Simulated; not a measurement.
Start from `OB(O)CF` and change one atom or group to get `OCB(O)O`.

PBE0-D4/def2-TZVP geometries, multiplicity 1. Each molecule was computed in one conformer, which needn't be the lowest.

| property | `OB(O)CF` |
| --- | --- |
| HOMO energy (B3LYP/def2-TZVPP) / eV | -8.60 |
| HOMO energy (ωB97M-V/def2-TZVPP) / eV | -11.24 |
| LUMO energy (PBE0/def2-TZVPP) / eV | 0.14 |
| HOMO–LUMO gap (PBE0/def2-TZVPP) / eV | 8.98 |
| HOMO energy (PBE0/def2-TZVPP) / eV | -8.84 |
| HOMO energy (PBE/def2-TZVPP) / eV | -7.10 |

Question: Give the same properties after the change, and the shifts. (Estimate.)

Answer: the program gave:
| property | `OCB(O)O` | shift |
| --- | --- | --- |
| HOMO energy (B3LYP/def2-TZVPP) / eV | -7.93 | 0.67 |
| HOMO energy (ωB97M-V/def2-TZVPP) / eV | -10.63 | 0.61 |
| LUMO energy (PBE0/def2-TZVPP) / eV | 0.71 | 0.57 |
| HOMO–LUMO gap (PBE0/def2-TZVPP) / eV | 8.88 | -0.10 |
| HOMO energy (PBE0/def2-TZVPP) / eV | -8.17 | 0.67 |
| HOMO energy (PBE/def2-TZVPP) / eV | -6.45 | 0.65 |

With PBE0 the HOMO rises by 0.67 eV and the LUMO rises by 0.57 eV, so the gap narrows by about 0.10 eV. PBE moves the HOMO by 0.65 eV and ωB97M-V by 0.61 eV.

B3LYP here is the variant with VWN-RPA as its local correlation; programs differ in this.

Positive LUMOs are unbound, so they and the gaps depend on the basis.

Wall times of runs on species here (9 to 10 atoms): PBE0-D4/def2-TZVPP single point (2 runs), 2 to 3.3 s each on 2 to 4 threads; PBE0-D4/def2-TZVP vibrational analysis, 2.3 min on 2 threads. They ran on Arm Neoverse V1 or Intel Xeon Platinum 8259CL. The hosts were shared, and the program was a development build.
